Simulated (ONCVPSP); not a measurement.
**LDA (Perdew-Zunger) ONCV dataset for radium (Ra), fully relativistic all-electron reference.**

ONCVPSP 4.0.1 input, shortened (lines: element, Z, core and valence counts, functional; n l f; lmax; l rc ep ncon nbas qcut; lloc lpopt rc5 dvloc0; l nproj debl; icmod fcfact rcfact), LDA (Perdew-Zunger), fully relativistic:

```
  Ra 88.00   13    4        3      upf
    1    0    2.00
    2    0    2.00
    2    1    6.00
    3    0    2.00
    3    1    6.00
    3    2   10.00
    4    0    2.00
    4    1    6.00
    4    2   10.00
    4    3   14.00
    5    0    2.00
    5    1    6.00
    5    2   10.00
    6    0    2.00
    6    1    6.00
    6    2    1.00
    7    0    1.00
    2
    0    2.70    0.00    3    5    4.90
    1    2.65    0.00    3    8    5.70
    2    4.00    0.00    4    8    2.20
    4    5    1.65    0.00
    0    2    2.60
    1    2    2.40
    2    2    3.50
    3    3.00    1.75
```

Open shells are filled in proportion to 2j + 1.

All-electron outer shells of the reference configuration (LDA (Perdew-Zunger), scalar-relativistic, ld1.x):

| shell | level (eV) | outermost node (bohr) | outermost maximum (bohr) |
| --- | --- | --- | --- |
| 5d | -68.78 | 0.46 | 0.88 |
| 6s | -34.70 | 0.86 | 1.51 |
| 6p | -16.27 | 0.98 | 1.84 |
| 7s | -3.28 | 2.00 | 4.05 |
| 6d | -1.25 | 1.22 | 3.11 |

Problem. Does the generator finish with these settings?

Solution. No. ONCVPSP 4.0.1 stopped with "test_data: must have ncon+3 <= nbas <= ncon+5, l= 0": the input breaks a rule of the program on the basis size: nbas must lie between ncon + 3 and ncon + 5.

The ONCVPSP run behind this lasted 0.01 s of wall time on one thread (processor not recorded).
